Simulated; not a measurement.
Born–Oppenheimer molecular dynamics of F3GeH3 (7 atoms, charge 0, multiplicity 1). It starts at the highest image of a converged band. Of that band: Neighbouring images differ by up to 1.9 eV, so the band resolves the path poorly. A vibrational analysis at the climbing image gives one clearly imaginary mode, 1583i cm⁻¹: a first-order saddle point.

These are results of RHF/def2-SVP, not measurements.

- ensemble: NVE (velocity Verlet)
- time step: 0.5 fs
- steps asked: 200
- starting velocities drawn for: 100 K
- seed: 10922

First frame:

```xyz
7
Properties=species:S:1:pos:R:3
Ge -0.265 -0.065 -0.066
F -0.209 -0.808 1.755
F 1.304 0.548 0.118
F -0.880 1.061 -1.215
H -0.494 -1.408 -0.696
H -1.431 0.698 1.007
H -1.035 0.089 1.605
```

Task: What does the run give?

Result: The run went to its last step.

| Item | Value |
| --- | --- |
| steps done | 200 |
| time covered | 100 fs |
| mean temperature over the second half | 3105 K |
| spread of the potential energy over the second half | 12.8 meV per atom |
| mean potential energy of the second half above the start | -277.7 meV per atom |

The conserved energy stayed within 0.93 meV per atom of its start (net change -0.35 meV per atom), so the integration is sound. The kinetic energy rose, since the run started high on the potential surface and went downhill. It ends in pieces (F2GeH2 + FH), so much of that is their flight and rotation, not heat. A run of 0.1 ps of so small a system gives no equilibrium averages. The orbitals stay closed-shell, which can raise the energy where a bond breaks towards radicals; this wasn't checked here.

Task: What happens to the structure?

Result: Between its relaxed ends the band would form Ge1–H6, F2–H7 and break Ge1–F2, H6–H7. These pairs go: Ge1–H6 1.76 → 1.42 Å, F2–H7 1.23 → 0.93 Å, Ge1–F2 1.97 → 5.43 Å, H6–H7 0.94 → 4.89 Å. In the last frame they stand as after the step (other bonds may differ from the relaxed reactants and products). Also parted: Ge1–H7 1.85 → 4.79 Å. It ends as F2GeH2 + FH. Pairs count as bonded within 1.25 times the sum of covalent radii (0.12 Å more for H–H). This is one draw of velocities; another would differ in detail.

Task: How do temperature and energy run in time?

Result: 
| time (fs) | T (K) | potential energy less start (eV) | conserved less start (meV/atom) |
| --- | --- | --- | --- |
| 0.0 | 100 | 0.000 | 0.00 |
| 5.0 | 165 | -0.041 | 0.07 |
| 10.0 | 945 | -0.547 | -0.11 |
| 15.0 | 1341 | -0.800 | 0.24 |
| 20.0 | 2253 | -1.395 | -0.57 |
| 25.0 | 2836 | -1.774 | -0.84 |
| 30.0 | 2764 | -1.720 | 0.19 |
| 35.0 | 3186 | -1.995 | -0.08 |
| 40.0 | 3558 | -2.240 | -0.70 |
| 45.0 | 3318 | -2.080 | -0.07 |
| 50.0 | 3170 | -1.981 | 0.44 |
| 55.0 | 3344 | -2.100 | -0.44 |
| 60.0 | 3231 | -2.025 | -0.24 |
| 65.0 | 2873 | -1.788 | 0.59 |
| 70.0 | 3038 | -1.901 | -0.33 |
| 75.0 | 3102 | -1.942 | -0.19 |
| 80.0 | 2936 | -1.829 | 0.50 |
| 85.0 | 3093 | -1.937 | -0.34 |
| 90.0 | 3096 | -1.937 | -0.08 |
| 95.0 | 3023 | -1.887 | 0.37 |
| 100.0 | 3113 | -1.950 | -0.35 |

The run took 5.2 min on 1 thread of Arm Neoverse V2 (shared host), peak memory 0.17 GiB.
